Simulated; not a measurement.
`BC(=C)[SiH2][SiH3]` + NH₃ → `C=C(N)[SiH2][SiH3]` + BH₃  (substitution at a C–B bond)

Isolated molecules relaxed with PBE0-D4/def2-TZVP; ΔE leaves out vibrations. CCSD(T)/CBS is the MP2 limit (def2-TZVPP, def2-QZVPP) plus CCSD(T) − MP2 in def2-TZVPP, frozen cores. This one scheme is used for every species. Functionals use def2-TZVPP. Each species was taken in one conformer, which may not be the lowest.

`BC(=C)[SiH2][SiH3]`:

Cartesian coordinates in Å:
```
B -0.860 1.762 0.573
C 0.426 0.956 0.298
C 1.492 1.191 1.084
Si 0.487 -0.347 -1.044
Si -0.924 -2.135 -0.497
H -0.843 2.615 1.415
H -1.875 1.557 -0.029
H 1.449 1.936 1.876
H 2.438 0.661 0.979
H 1.883 -0.846 -1.210
H 0.039 0.239 -2.339
H -0.442 -2.802 0.743
H -2.309 -1.645 -0.256
H -0.961 -3.141 -1.593
```

NH₃:

```xyz
4

N    -0.243   -0.007   -0.142
H     0.366    0.730   -0.475
H    -0.389    0.153    0.847
H     0.266   -0.877   -0.230
```

`C=C(N)[SiH2][SiH3]`:

Z-matrix (Å, degrees):
```
Si
Si 1 2.337
C 1 1.879 2 111.6
H 1 1.494 2 109.4 3 119.4
H 1 1.490 2 110.8 3 -123.6
H 2 1.487 1 110.4 3 -63.1
H 2 1.488 1 111.1 3 57.6
H 2 1.488 1 109.6 3 177.2
N 3 1.385 1 116.0 2 163.2
C 3 1.340 1 120.2 2 -21.6
H 9 1.006 3 116.5 1 -33.0
H 9 1.009 3 116.2 1 -169.7
H 10 1.082 3 121.3 1 0.5
H 10 1.087 3 122.0 1 -177.8
```

BH₃:

Z-matrix (Å, degrees):
```
B
H 1 1.193
H 1 1.193 2 120.0
H 1 1.193 2 120.0 3 180.0
```

Task: Is it downhill or uphill in electronic energy at CCSD(T)/CBS, and by how much? (Estimate.)

Result: Computed: Uphill: ΔE = +80.4 kJ/mol.

Task: What do these levels give: PBE-D4, r2SCAN-D4, ωB97X-V, B2PLYP, PBE, r2SCAN, MP2/def2-TZVPP, CCSD/def2-TZVPP, HF/def2-QZVPP, SCS-MP2/def2-QZVPP, MP2/CBS(def2), CCSD/CBS(def2)? (An estimate is asked.)

Result: Computed: PBE-D4 72.0, r2SCAN-D4 72.6, ωB97X-V 70.1, B2PLYP 75.5, PBE 72.3, r2SCAN 72.7, MP2/def2-TZVPP 79.9, CCSD/def2-TZVPP 78.4, HF/def2-QZVPP 74.6, SCS-MP2/def2-QZVPP 78.8, MP2/CBS(def2) 81.4, CCSD/CBS(def2) 79.9 kJ/mol.

Largest T1 diagnostic among the species: 0.013.

In def2-TZVPP, CCSD(T) changes the Hartree–Fock value by +4.5 kJ/mol (the triples alone add +0.5 kJ/mol) and MP2 changes it by +5.5 kJ/mol.

Wall times of runs on species here (4 to 14 atoms): PBE0-D4/def2-TZVPP single point (4 runs), 0.45 to 5.5 s each; r2SCAN-D4/def2-TZVPP single point (4 runs), 0.9 to 8 s each; wB97X-V/def2-TZVPP single point (4 runs), 1.3 to 14 s each; PBE0-D4/def2-TZVP vibrational analysis (3 runs), 3.5 s to 3.7 min each; PBE0-D4/def2-TZVP relaxation (4 runs), 2 to 49 s each; CCSD(T)/def2-TZVPP single point (4 runs), 0.85 s to 17 min each. They ran on 2 to 4 threads of various AMD EPYC and Arm Neoverse processors (where recorded). Some hosts were shared, so the times are rough. The program was a development build.
